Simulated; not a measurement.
Kinetic energies: the exact non-interacting value of the Kohn-Sham orbitals and orbital-free approximations, as 100 (|E| - |E exact|)/|E exact|, negative where the magnitude is too small. Species: C2+ [He] 2s2; Bh [Rn] 5f14 6d5 7s2. Calculated with a radial shooting solver on a logarithmic mesh with Libxc functionals: non-relativistic Kohn-Sham, exchange-only PBE, spin-polarised, spherical densities, point nucleus. Every spin shell is full or empty, so the densities are truly spherical. Functionals are evaluated on that one density, not self-consistently.

functional,C2+,Bh
exact (hartree),36.3654,36732.4
Thomas-Fermi,-10.50,-4.19
TF + vW,+80.16,+27.90
TF + vW/9,-0.42,-0.62
revAPBEK,+0.41,+0.17
Perdew 92,-0.40,-0.62
Pearson,-4.57,-0.75
DePristo-Kress,-1.80,-0.19
Ernzerhof,+1.55,-0.44

Timing: of two timed runs behind this, the shorter took 0.12 s of wall time and the longer 0.53 s, on one thread (processor not recorded).
